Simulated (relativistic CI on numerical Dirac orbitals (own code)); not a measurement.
Inner-shell lines of Fe9+

Method of calculation: Dirac-Coulomb-Breit CI, orbitals from a KLI potential per configuration, model QED, unscaled Slater integrals (own radial code, finite nucleus).

CI space (outside the closed core 2s2 2p6): 1s2 3s2 3p5, 1s 3s2 3p6, 1s 3s2 3p5 4p, 1s 3s 3p6 4p, 1s2 3s 3p6. Levels of other configurations are missing.

The table holds the strongest lines. The upper levels have an inner-shell vacancy. Auger decay, open to those above the ionisation limit, is not computed, and radiative decays to configurations outside the model are missing too. Absolute energies can be off by a few tenths of a per cent, and with unscaled integrals term splittings come out 10 to 25 % too wide, so close lines can change order. LS names give the leading component, which can be well under half, for lower levels too. Brackets number the levels in order of energy.

```tsv
E (eV)	Upper	Lower	A (s⁻¹)	gA (s⁻¹)
7083.8	1s 3s2 3p6 2S_1/2 [4]	1s2 3s2 3p5 2P°_1/2 [2]	3.52e+13	7.04e+13
7085.8	1s 3s2 3p6 2S_1/2 [4]	1s2 3s2 3p5 2P°_3/2 [1]	6.97e+13	1.39e+14
7234.5	1s 3s2 3p5 4p 4D_5/2 [6]	1s2 3s2 3p5 2P°_3/2 [1]	2.06e+12	1.23e+13
7234.9	1s 3s2 3p5 4p 2D_3/2 [14]	1s2 3s2 3p5 2P°_1/2 [2]	1.42e+12	5.68e+12
7235.1	1s 3s 3p6 4p 2P°_3/2 [26]	1s2 3s 3p6 2S_1/2 [3]	1.17e+13	4.68e+13
7235.2	1s 3s2 3p5 4p 2S_1/2 [9]	1s2 3s2 3p5 2P°_3/2 [1]	1.17e+13	2.34e+13
7235.3	1s 3s 3p6 4p 2P°_1/2 [27]	1s2 3s 3p6 2S_1/2 [3]	1.24e+13	2.48e+13
7235.8	1s 3s2 3p5 4p 2D_5/2 [11]	1s2 3s2 3p5 2P°_3/2 [1]	8.80e+12	5.28e+13
7236.0	1s 3s2 3p5 4p 2P_1/2 [16]	1s2 3s2 3p5 2P°_1/2 [2]	4.78e+12	9.55e+12
7236.1	1s 3s2 3p5 4p 4P_3/2 [17]	1s2 3s2 3p5 2P°_1/2 [2]	1.56e+12	6.22e+12
7236.3	1s 3s2 3p5 4p 2P_3/2 [12]	1s2 3s2 3p5 2P°_3/2 [1]	6.94e+12	2.78e+13
7236.5	1s 3s2 3p5 4p 4P_5/2 [13]	1s2 3s2 3p5 2P°_3/2 [1]	4.02e+12	2.41e+13
7236.5	1s 3s2 3p5 4p 2D_3/2 [18]	1s2 3s2 3p5 2P°_1/2 [2]	8.72e+12	3.49e+13
7236.8	1s 3s2 3p5 4p 2D_3/2 [14]	1s2 3s2 3p5 2P°_3/2 [1]	6.06e+12	2.42e+13
7237.8	1s 3s2 3p5 4p 2P_1/2 [20]	1s2 3s2 3p5 2P°_1/2 [2]	8.49e+12	1.70e+13
7238.0	1s 3s2 3p5 4p 2P_3/2 [21]	1s2 3s2 3p5 2P°_1/2 [2]	3.87e+12	1.55e+13
7238.2	1s 3s 3p6 4p 2P°_1/2 [28]	1s2 3s 3p6 2S_1/2 [3]	3.35e+12	6.70e+12
7238.8	1s 3s 3p6 4p 2P°_3/2 [29]	1s2 3s 3p6 2S_1/2 [3]	3.57e+12	1.43e+13
7239.1	1s 3s2 3p5 4p 2D_5/2 [19]	1s2 3s2 3p5 2P°_3/2 [1]	1.07e+12	6.45e+12
7239.9	1s 3s2 3p5 4p 2P_3/2 [21]	1s2 3s2 3p5 2P°_3/2 [1]	2.00e+12	8.01e+12
```

Timing: the run behind this took 0.26 s of wall time on one thread (processor not recorded).
